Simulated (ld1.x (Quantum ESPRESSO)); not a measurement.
titanium (Ti): excitation energies, all-electron against TM

ld1.x (Quantum ESPRESSO) 7.5 input, shortened:

```
&input
   title='Ti', zed=22., rel=1, dft='PBE', iswitch=3,
   config='[Ar] 3d2 4s1 4p0'
 /
 &inputp
   pseudotype=2, tm=.true., lloc=-1, rcloc=0.70,
   nlcc=.false.
 /
3
3S  1  0   2.00   0.00  1.00  1.00  0.0
3P  2  1   6.00   0.00  0.95  0.95  0.0
3D  3  2   2.00   0.00  2.10  2.10  0.0
 &test
   configts(1)='3s2 3p6 3d2 4s1 4p0'
 /
```

Occupied shells without a wave of their own: 4s. They enter only through the test configuration that unscreens the potential.

Energies are relative to the spin-unpolarised reference configuration 3s2 3p6 3d2 4s1 4p0; without spin polarisation the order of configurations can differ from experiment.

```tsv
valence configuration	charge	ΔE all-electron (eV)	error AE − PS (meV)
3s2 3p6 3d2 4s2 4p0	0	-7.347	+528
3s2 3p6 3d2 4s0 4p0	+2	13.572	-917
3s2 3p6 3d1 4s0 4p0	+3	40.521	-1697
3s2 3p6 3d2 4s0 4p1	+1	3.776	-642
3s2 3p5 3d2 4s2 4p0	+1	38.210	+1800
3s2 3p6 3d0 4s0 4p0	+4	83.806	-2111
3s2 3p6 3d2 4s1 4p1	0	-4.271	+37
```

These tests converged, but a pseudo level misses the all-electron one widely, so the file describes the atom poorly there or has found another state: 3s2 3p6 3d0 4s0 4p0: empty 4s by 5.3 eV (a node warning on the way). The 4s level has no wave, so the channel is fitted at the deeper level alone: the likely source of the large errors.

The potential misses its own reference levels by up to 0.7 eV.

The calculation behind this took 1.2 s on one thread (processor not recorded).
